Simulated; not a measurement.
Isomers of C3H9CoN6S3⁻ (quartet), relaxed with PBE-D4/def2-SVP; total energies from the program at PBE-QIDH/def2-TZVP.

```
isomer                          description  energy (Eh)
     A  fac-[Co(NCS)3(NH3)3]- (C₃H₉CoN₆S₃⁻)  -3024.39433
     B  mer-[Co(NCS)3(NH3)3]- (C3H9CoN6S3⁻)  -3024.40076
```

Correlated methods freeze 29 core orbitals; core or outer-core shells of Co are correlated, in sets that lack core-valence functions. Single mean-field runs in def2-TZVP are fitted with def2-universal-jkfit.

Problem. Work out the relative energies (1 Eh = 2625.5 kJ/mol) and the Boltzmann populations at 298 K from electronic energies alone (R = 8.314 J/mol/K).

Solution. ΔE: A 16.9, B 0.0 kJ/mol. RT = 2.48 kJ/mol. Factors exp(−ΔE/RT): A 0.0011, B 1; sum 1.001. Populations: A 0.1 %, B 99.9 %. Zero-point energy, vibrational entropy and symmetry numbers are left out and can shift these; an error of 4 kJ/mol changes a ratio by a factor of 5.0. Over the other density-functional and correlated levels in def2 sets, the gap between B and A ranges from 13 to 19 kJ/mol.

Time and hardware: of two timed runs behind this (inputs of 22 atoms), the shorter took 11 s of wall time and the longer 13 s, on one NVIDIA H100 GPU, with 2 threads of AMD EPYC 7R13. The hosts and some GPUs were shared with other jobs. The program was a development build.
